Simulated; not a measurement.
All-electron atom: the selenium ion Se+ in [Ar] 3d10 4s1.75 4p3 5p0.25 (fractional occupations, a model configuration).

Method: Dirac Kohn-Sham, exchange-only PBE, spin-unpolarised, spherical densities, point nucleus; open shells fill j = l - 1/2 first; computed with a radial shooting solver on a logarithmic mesh with Libxc functionals.

Energy parts (eV):
part                   energy
total              -66067.158
kinetic             67692.820
electron-nucleus  -159209.210
Hartree             27787.089
exchange            -2337.857

Orbitals (lengths in bohr, moments of r in powers of bohr; <r^-3> diverges for s and p1/2; r(max) is where P^2 peaks):
orbital  occ.  eigenvalue (eV)      <r>   r(max)     <r^2>  <r^-3>
1s1/2       2        -12513.58  0.04408  0.02879  0.002616       -
2s1/2       2        -1617.860   0.1957   0.1646   0.04522       -
2p1/2       2        -1452.656   0.1685   0.1296   0.03486       -
2p3/2       4        -1410.881   0.1723   0.1327   0.03632    1178
3s1/2       2        -224.4436   0.5740   0.5023    0.3796       -
3p1/2       2        -167.9727   0.5825   0.4946    0.3984       -
3p3/2       4        -162.0944   0.5931   0.5032    0.4128   167.2
3d3/2       4         -64.7803   0.6276   0.4508    0.4926   20.42
3d5/2       6         -63.8844   0.6319   0.4536    0.4994   19.78
4s1/2    1.75         -27.3634    1.734    1.487     3.438       -
4p1/2       2         -16.0972    2.086    1.716     5.052       -
4p3/2       1         -15.6422    2.124    1.747     5.239   12.99
4d3/2       0          -3.9469    4.565    3.598     25.02  0.3226
4d5/2       0          -3.9335    4.585    3.618     25.22  0.3138
5s1/2       0          -5.8738    4.946    4.391     27.60       -
5p1/2    0.25          -3.9440    6.296    5.515     44.88       -
5p3/2       0          -3.8896    6.375    5.593     46.02   1.568

The highest occupied level is 5p1/2 at -3.944 eV. The configuration is held as typed, so some empty levels lie below it. Summed over all electrons, <r^2> = 41.06 bohr^2, which gives a Langevin (diamagnetic) susceptibility term of -32.5 x 10^-6 cm^3/mol.

Timing: the calculation behind this took 0.13 s of wall time on one thread of Arm Neoverse V2. The host was shared with other jobs, which can slow a run.
